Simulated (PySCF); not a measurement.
## Excitation energy of At⁺ by level of theory

At⁺ [Xe] 4f14 5d10 6s2 6p4 (3P) → At⁺ [Xe] 4f14 5d10 6s1 6p5 (3P), as a difference of total energies. All numbers are calculated (PySCF 2.14, the spin-free X2C one-electron Hamiltonian (Gaussian nucleus), in ANO-RCC-VTZP (8s7p5d3f2g, 93 functions)). Correlated levels: valence: [Xe] 4f14 5d10 frozen. The calculations carry no spin-orbit coupling.

```
           method  excitation energy (eV)
              UHF                  14.257
    MP2 (valence)                  13.355
SCS-MP2 (valence)                  13.220
   CCSD (valence)                  12.216
CCSD(T) (valence)                  11.783
```

Problem. How much does correlation contribute at CCSD(T) (valence)?

Solution. 11.783 − (14.257) = -2.474 eV, measured against UHF.

Spin-orbit coupling is strong in these open shells (close to jj coupling). The scalar numbers leave it out and a first-order estimate fails, so it can dominate the gap to the real levels.

The coupled-cluster amplitudes are large for the upper state (T1 above 0.03 or a double amplitude above 0.15), so a single reference is strained.
